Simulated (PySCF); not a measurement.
A mixed set of molecules.

All values: PBE0/pcSseg-1 (PySCF) at GFN2-xTB geometries, gas phase, one conformer each.

(1) Rank by the highest Hirshfeld charge on any atom, highest value first.
A. `C/C=C(\C)[SiH2]OC=O`
B. `CC(=O)[C@@H]1C[C@@H]1O[SiH3]`
C. `O=C[C@@]1([SiH3])C[C@H]1CO`
D. `C=CCO[Si@H](C)C=O`

(2) Rank by the lowest IAO charge on any atom, lowest value first.
A. `C(CC1=CCO1)O[SiH3]`
B. `C1COC[Si@H]1OC=C`
C. `O=C[C@@]1([SiH3])C[C@H]1CO`
D. `C/C=C(\C)[SiH2]OC=O`
E. `C=CCO[Si@H](C)C=O`
F. `CC(=O)[C@@H]1C[C@@H]1O[SiH3]`

(3) Rank by HOMO–LUMO gap, highest first.
A. `O=C[C@@]1([SiH3])C[C@H]1CO`
B. `C=CCO[Si@H](C)C=O`
C. `C/C=C(\C)[SiH2]OC=O`
D. `C=CO[Si@H]1CCOC1`

## Answers

(1) D (+0.428 e), A (+0.391 e), B (+0.373 e), C (+0.301 e).

(2) E (-0.746 e), A (-0.644 e), F (-0.616 e), B (-0.590 e), D (-0.571 e), C (-0.543 e).

(3) D (7.50 eV), C (7.04 eV), A (6.74 eV), B (5.38 eV).

All values together:

```tsv
SMILES	formula	μ (D)	HOMO (eV)	LUMO (eV)	lowest IAO charge (e)	highest IAO charge (e)	lowest Hirshfeld charge (e)	highest Hirshfeld charge (e)
C/C=C(\C)[SiH2]OC=O	C5H10O2Si	3.21	-7.30	-0.25	-0.571 (O)	+0.970 (Si)	-0.252 (O)	+0.391 (Si)
[SiH3]OCCC1=CCO1	C5H10O2Si	1.57	-6.34	0.38	-0.644 (O)	+0.877 (Si)	-0.218 (O)	+0.381 (Si)
C=CO[Si@H]1CCOC1	C5H10O2Si	1.66	-7.06	0.44	-0.590 (C)	+1.093 (Si)	-0.194 (O)	+0.422 (Si)
C=CCO[Si@H](C)C=O	C5H10O2Si	2.12	-6.75	-1.37	-0.746 (C)	+1.107 (Si)	-0.214 (C)	+0.428 (Si)
CC(=O)[C@@H]1C[C@@H]1O[SiH3]	C5H10O2Si	2.80	-7.23	-0.43	-0.616 (O)	+0.862 (Si)	-0.221 (O)	+0.373 (Si)
O=C[C@@]1([SiH3])C[C@H]1CO	C5H10O2Si	3.12	-7.64	-0.90	-0.543 (O)	+0.613 (Si)	-0.228 (O)	+0.301 (Si)
```

Conformers: `[CH3:1]/[CH:2]=[C:3](\[CH3:4])[SiH2:5][O:6][CH:7]=[O:8]` with C2–C3–Si5–O6 -1°, C3–Si5–O6–C7 179°, Si5–O6–C7–O8 0°; `[SiH3:1][O:2][CH2:3][CH2:4][C:5]1=[CH:6][CH2:7][O:8]1` with Si1–O2–C3–C4 151°, O2–C3–C4–C5 -68°, C3–C4–C5–C6 1°; `[CH2:1]=[CH:2][O:3][Si@H:4]1[CH2:5][CH2:6][O:7][CH2:8]1` with C1–C2–O3–Si4 -4°, C2–O3–Si4–C5 79°, O3–Si4–C5–C6 104°, Si4–C5–C6–O7 31°, C5–C6–O7–C8 -52°, C6–O7–C8–Si4 44°; `[CH2:1]=[CH:2][CH2:3][O:4][Si@H:5]([CH3:6])[CH:7]=[O:8]` with C1–C2–C3–O4 2°, C2–C3–O4–Si5 -175°, C3–O4–Si5–C6 71°, O4–Si5–C7–O8 16°; `[CH3:1][C:2](=[O:3])[C@@H:4]1[CH2:5][C@@H:6]1[O:7][SiH3:8]` with C1–C2–C4–C5 -166°, C5–C6–O7–Si8 18°; `[O:1]=[CH:2][C@@:3]1([SiH3:4])[CH2:5][C@H:6]1[CH2:7][OH:8]` with O1–C2–C3–Si4 5°, C5–C6–C7–O8 -99°, C6–C7–O8–H 58°.

Run times: 6 timed runs behind this (PBE0/pcSseg-1 NMR shielding; inputs of 18 atoms) needed 39 to 77 s of wall time each (median 60 s), on one thread of Arm Neoverse N1 or Arm Neoverse V2. The hosts were shared with other jobs.
